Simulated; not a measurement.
Program: an electronic-structure code.

Input file:

```yaml
crystal:
  periodic: [false, false, false]
  atoms:
    - { symbol: In, position_ang: [0.295171, -0.243288, 0.301844] }
    - { symbol: Cl, position_ang: [-0.589454, 0.964916, 2.065189] }
    - { symbol: Cl, position_ang: [2.241397, 0.301147, -0.807276] }
    - { symbol: Cl, position_ang: [-1.428313, -1.107106, -1.271063] }
    - { symbol: O, position_ang: [0.194591, -2.289737, 0.901904] }
    - { symbol: Al, position_ang: [-0.998078, -3.14654, -0.220549] }
    - { symbol: H, position_ang: [-0.253134, -4.031162, -1.313411] }
    - { symbol: H, position_ang: [-2.285454, -3.564314, 0.626741] }
    - { symbol: H, position_ang: [0.110874, -2.420316, 1.867921] }
basis:
  gaussian: { orbitals: def2-SVP }
hamiltonian:
  xc: lda
neb:
  order_check: false
  images: 7
  f_tol: 0.03
  max_iterations: 8
  max_displacement: 0.5
  optimiser: lbfgs
  final_atoms:
    - { symbol: In, position_ang: [0.295171, -0.243288, 0.301844] }
    - { symbol: Cl, position_ang: [-0.589454, 0.964916, 2.065189] }
    - { symbol: Cl, position_ang: [2.241397, 0.301147, -0.807276] }
    - { symbol: Cl, position_ang: [-1.428313, -1.107106, -1.271063] }
    - { symbol: O, position_ang: [0.194591, -2.289737, 0.901904] }
    - { symbol: Al, position_ang: [-0.998078, -3.14654, -0.220549] }
    - { symbol: H, position_ang: [-0.253134, -4.031162, -1.313411] }
    - { symbol: H, position_ang: [-2.285454, -3.564314, 0.626741] }
    - { symbol: H, position_ang: [0.110874, -2.420316, 1.867921] }
  initial_path: idpp
```

Command:

```bash
$ dft run input.yaml --threads 4 --pin off --max-ram 5120MiB --backend cpu --events-out ev --progress --plain --runs-dir out
```

What does the program answer?

The program refused the input.

```
Error: invalid value for `neb.final_atoms`: is identical to crystal.atoms — the two endpoints must differ for a path to exist
```

Time and hardware: a run of the LDA/def2-SVP path search behind this (9 atoms in its input) lasted 0.02 s of wall time on 4 threads of Arm Neoverse V2. The host was shared, so the time is rough. The program was a development build.
